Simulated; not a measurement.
Reactions of `CBOC=O`.

Computed with an electronic-structure code on PBE0-D4/def2-TZVP structures; ΔE is electronic, products minus reactants. CCSD(T)/CBS adds triple-zeta CCSD(T) − MP2 to the extrapolated MP2 energy (def2 sets, frozen cores). This one scheme is used for every species, atoms too. DFT in def2-TZVPP. No spin–orbit coupling; open shells (•) take unrestricted orbitals. Spin–orbit coupling would lower the free atoms: a little for B, C, O. For Ge outer-core shells are correlated without core-valence functions, so the limit isn't a true one: a few kJ/mol of doubt a bond, and 10 to 20 or more in all where bonds break to atoms. Scalar relativity is left out up to krypton. Each species was taken in one conformer, which may not be the lowest.

| reaction | PBE0-D4 (kJ/mol) | B2PLYP (kJ/mol) | MP2/CBS(def2) (kJ/mol) |
| --- | --- | --- | --- |
| `CBOC=O` → `OC1(O)BC1` | 306 | 335 | 319 |
| `CBOC=O` → B• + 2 C• + 5 H• + 2 O• | 4221 | 4176 | 4299 |
| `CBOC=O` + `[SiH3]S` → `CBS[SiH3]` + `O=CO` | 10 | 21 | 12 |
| `CBOC=O` + `[SH][GeH3]` → `CB[S][GeH3]` + `O=CO` | 7 | 19 | 9 |
| `CBOC=O` + `C#CO` → `C#COC=O` + `CBO` | -9 | -12 | -13 |
| `CBOC=O` + `O[SiH2]S` → `O=CS[SiH2]O` + `CBO` | -13 | -9 | -17 |
| `CBOC=O` + CH₄ → `CBC` + `O=CO` | 104 | 114 | 112 |
| `CBOC=O` + `CCS` → `CBSCC` + `O=CO` | 1 | 12 | 5 |
| `CBOC=O` + `O[SiH2]F` → `CBO[SiH2]F` + `O=CO` | -29 | -28 | -26 |
| `CBOC=O` → `B1COCO1` | 56 | 74 | 65 |

Give the CCSD(T)/CBS values in the same order. (Best estimate.)

Computed: 320, 4190, 18, 15, -10, -11, 112, 10, -26, 62 kJ/mol.

Largest T1 diagnostic: 0.016, for `O=CO`.

Wall-clock times of runs on species here (5 to 14 atoms): PBE0-D4/def2-TZVPP single point (19 runs), 0.25 to 4.8 s each; PBE0-D4/def2-TZVP vibrational analysis (14 runs), 1.7 s to 3.4 min each. They ran on 2 to 4 threads of various AMD EPYC, Arm Neoverse and Intel Xeon processors (where recorded). Some hosts were shared with other jobs. The program was a development build.
